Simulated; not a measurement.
Species: U71+. Configuration: [Ar] 3d3.

Calculated with a radial shooting solver on a logarithmic mesh with Libxc functionals: Dirac Kohn-Sham, PBE, spin-unpolarised, spherical densities, finite nucleus; open shells fill j = l - 1/2 first; Fermi nuclear charge, rms radius 5.8571 fm.

Energy parts (eV):
total: -608791.37
kinetic: 773288.58
electron-nucleus: -1441554.40
Hartree: 66701.93
exchange-correlation: -7227.47

Orbitals (lengths in bohr, moments of r in powers of bohr; r(max) is where P^2 peaks):
1s1/2: occ. 2; eigenvalue (eV) -121352.9; <r> 0.01366; r(max) 0.008130; <r^2> 0.0002620
2s1/2: occ. 2; eigenvalue (eV) -27160.84; <r> 0.05622; r(max) 0.04844; <r^2> 0.003812
2p1/2: occ. 2; eigenvalue (eV) -26459.51; <r> 0.04549; r(max) 0.03454; <r^2> 0.002621
2p3/2: occ. 4; eigenvalue (eV) -22587.14; <r> 0.05552; r(max) 0.04339; <r^2> 0.003749
3s1/2: occ. 2; eigenvalue (eV) -10424.04; <r> 0.1406; r(max) 0.1333; <r^2> 0.02272
3p1/2: occ. 2; eigenvalue (eV) -10141.77; <r> 0.1312; r(max) 0.1229; <r^2> 0.02015
3p3/2: occ. 4; eigenvalue (eV) -9141.194; <r> 0.1469; r(max) 0.1389; <r^2> 0.02504
3d3/2: occ. 3; eigenvalue (eV) -8749.284; <r> 0.1254; r(max) 0.1056; <r^2> 0.01824
3d5/2: occ. 0; eigenvalue (eV) -8535.240; <r> 0.1300; r(max) 0.1098; <r^2> 0.01951
4s1/2: occ. 0; eigenvalue (eV) -5403.260; <r> 0.2690; r(max) 0.2711; <r^2> 0.08180
4p1/2: occ. 0; eigenvalue (eV) -5279.821; <r> 0.2618; r(max) 0.2635; <r^2> 0.07812
4p3/2: occ. 0; eigenvalue (eV) -4899.348; <r> 0.2831; r(max) 0.2869; <r^2> 0.09111

The highest occupied level is 3d3/2 at -8749.3 eV. For comparison, the ionisation energy in NIST's Atomic Spectra Database is 8830 eV (theoretical). In exact Kohn-Sham theory the highest level is minus the ionisation energy; the functional's error, spin-orbit coupling or QED terms that a run lacks, the filling of open shells and the uncertainty of a tabulated value can all part the two. The electron density at the nucleus is 6.092e+06 e/bohr^3.

Beside tabulated values, note that spin-unpolarised runs miss the spin-polarisation part of the exchange energy of open shells.

Run time: the calculation behind this took 0.08 s of wall time on one thread (processor not recorded).
